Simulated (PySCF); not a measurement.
Al(H)2(Cl)(HOMe) (CH6AlClO), SMILES OC.[Cl][AlH2] (of its parts, which are bonded in the computed structure), neutral, multiplicity 1.

The structure is a stationary point at PBE0-D3(BJ)/def2-SVP.

Two levels are set side by side: PBE/def2-TZVP (PySCF) and B3LYP/def2-TZVP (PySCF). Same geometry, gas phase. Differences are taken from unrounded values.

```json
[
 {"quantity": "orbital gap (eV)", "B3LYP": "6.63"},
 {"quantity": "highest occupied level (eV)", "B3LYP": "-7.36"},
 {"quantity": "lowest empty level (eV)", "B3LYP": "-0.73"},
 {"quantity": "dipole moment (D)", "B3LYP": "5.82"},
 {"quantity": "mean polarisability (bohr³)", "B3LYP": "57.4"}
]
```

### Question
What does PBE give, and how far is it from B3LYP? (An estimate is asked for; the answer gives what the named calculation found.)

### Answer

```tsv
quantity	PBE	PBE minus B3LYP
orbital gap (eV)	4.99	-1.64
highest occupied level (eV)	-6.28	1.08
lowest empty level (eV)	-1.29	-0.56
dipole moment (D)	5.69	-0.14
mean polarisability (bohr³)	59.7	2.3
```

PBE's occupied levels lie high since its potential decays too fast outside the molecule; exact exchange lowers them and widens the gap. PBE's more diffuse valence density responds more strongly to a field. Differences between two approximate levels are no errors against the true value.

Rough cost on one machine, each run with all the roots and properties that it gave: B3LYP against PBE within a factor of 2.
